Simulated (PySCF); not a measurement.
## Computed structure and properties of La(NC)3

System: La(NC)3 (singlet); start: template (D3h). Method: PySCF 2.14.0, RKS PBE0, La lcecp-1-SVP with ECP46, N def2-SVP, C def2-SVP; non-relativistic Hamiltonian with scalar-relativistic core potentials where named; density fitting; no spin-orbit coupling.

Input of the relaxation:

```python
mol = gto.M(atom='''
La     0.00000     0.00000    -0.00000
N      2.43662    -0.00002    -0.00000
C      3.61662    -0.00003    -0.00000
N     -1.21829     2.11019     0.00000
C     -1.80828     3.13210     0.00000
N     -1.21833    -2.11017     0.00000
C     -1.80834    -3.13207     0.00000''',
    basis={'La': 'lcecp-1-SVP', 'N': 'def2-SVP', 'C': 'def2-SVP'},
    ecp={'La': 'lcecp-1-SVP'},
    charge=0, spin=0)
mf = dft.RKS(mol, xc='PBE0')
mf.grids.atom_grid = (50, 194)  # f atoms: unpruned, at least (60, 302)
mf = mf.density_fit()  # fitting sets: La AutoAux, N def2-universal-JKFIT, C def2-universal-JKFIT
mf.conv_tol = 1e-08; mf.max_cycle = 55
mf.kernel(dm0)  # dm0: converged density of the start geometry
# quasi-Newton relaxation in Cartesian coordinates to a largest gradient under 0.00045 Eh/bohr, steps kept in the point group
```

Run from Python with OMP_NUM_THREADS=2; the lines above give its settings. Where DIIS fails, smearing, a level shift and second-order steps follow.
It took 21 s on 2 threads of Arm Neoverse V2, with other jobs on the host, from the converged density of the start.

Course of the relaxation:

```csv
step,energy above end (eV),largest force component within the symmetry (eV/Å)
0,0.2056,1.893
1,0.0719,1.039
2,0.0008,0.087
3,0.0000,0.011
4,0.0000,0.000
```

Relaxed geometry (D3h):

```xyz
7

La    0.0000    0.0000    0.0000
N     2.3331    0.0000    0.0000
C     3.5200    0.0000    0.0000
N    -1.1665    2.0205    0.0000
C    -1.7600    3.0485    0.0000
N    -1.1665   -2.0205    0.0000
C    -1.7600   -3.0484    0.0000
```

| contact | Å |
| --- | --- |
| La1–N2 (NC) | 2.333 |
| La1–N4 (NC) | 2.333 |
| La1–N6 (NC) | 2.333 |

On the finer grid (75, 302):

| Item | Value |
| --- | --- |
| HOMO | -8.57 eV |
| LUMO | -3.40 eV |
| Dipole about the centre of mass | 0.00 D |
| Set of Mulliken populations of La1 outside the core potential | s 2.14, p 6.21, d 1.09, f 0.07 |
| D3(BJ) dispersion energy (not in the energies) | -0.177 eV |

| atom | Mulliken (e) | Löwdin (e) | spin (e) |
| --- | --- | --- | --- |
| La1 | 1.49 | 1.03 | 0.00 |
| N2 | -0.39 | -0.28 | 0.00 |
| C3 | -0.11 | -0.06 | 0.00 |
| N4 | -0.39 | -0.28 | 0.00 |
| C5 | -0.11 | -0.06 | 0.00 |
| N6 | -0.39 | -0.28 | 0.00 |
| C7 | -0.11 | -0.06 | 0.00 |

The large-core potential holds the 4f shell empty.

On the grid (50, 194), as all that follows. Harmonic modes: 1 unstable but soft, so probably a saddle point, though modes this soft are near the noise (counted below −25 cm⁻¹); lowest -28 cm⁻¹ (negative: unstable), highest 2148 cm⁻¹, zero-point energy 0.521 eV.

Taking off one NC (charge -1, singlet; the rest: singlet) in vacuum, both parts rigid, costs 8.47 eV; the small basis without counterpoise inflates it. Most of it is the attraction of opposite charges; other ways to part are cheaper, and one spin state was tried for the rest.

Rigid scan of NC along the line from its metal:

| distance to N2 (Å) | energy (eV) |
| --- | --- |
| 2.03 | 0.813 |
| 2.13 | 0.317 |
| 2.23 | 0.070 |
| 2.33 | 0.000 |
| 2.43 | 0.054 |
| 2.53 | 0.193 |
| 2.73 | 0.615 |
| 3.03 | 1.377 |
| 3.43 | 2.339 |
| 3.93 | 3.287 |

One start shape was tried, so this needn't be the lowest isomer.
